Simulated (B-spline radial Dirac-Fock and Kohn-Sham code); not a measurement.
How the binding energies of Pu⁸⁹⁺ add up

System: the Pu⁸⁹⁺ ion in the configuration [He] 2s2 2p1; nuclear rms radius 5.8948 fm (A = 244).

These are calculated numbers from a radial finite-basis atomic code; the model is ΔSCF Dirac-Fock with Breit, self-energy and vacuum polarisation, finite nucleus, configuration average. Correlation and solid-state effects are left out. Energies are counted from the vacuum level.

All terms are in eV, carry their sign (relaxation lowers the binding energy) and add up to the binding energy; ⟨r⟩ is the mean radius of the orbital in the initial state.

```
 subshell  −ε (Koopmans)  relaxation    Gaunt  retardation      QED  binding energy  ⟨r⟩ (bohr)
   K (1s)       134963.0      -10.99  -420.32        11.83  -280.44        134263.1       0.013
  L1 (2s)        33805.1       -0.92   -53.17         4.45   -50.80         33704.6       0.053
L2,3 (2p)        30403.8       -0.89   -59.27        15.25    -7.53         30351.4       0.052
```

For the deepest level, K (1s), the Breit terms make up -0.304 % of the binding energy, QED -0.209 % and orbital relaxation -0.008 %.

Going to the tabulated ground configuration of the next ion removes an electron from L2,3 (2p), computed at 30351.4 eV. NIST lists 33400 ± 300 eV as the ionisation energy of this species (theoretical), +3048.62 eV from the computed value. Where a p, d or f shell is open in either ion the computed value averages over both j values and all terms, while the table refers to the lowest levels; that difference holds spin-orbit splitting (largest in heavy or highly charged ions), term energies where several electrons share open shells, and correlation, and it can reach 10 % or more.
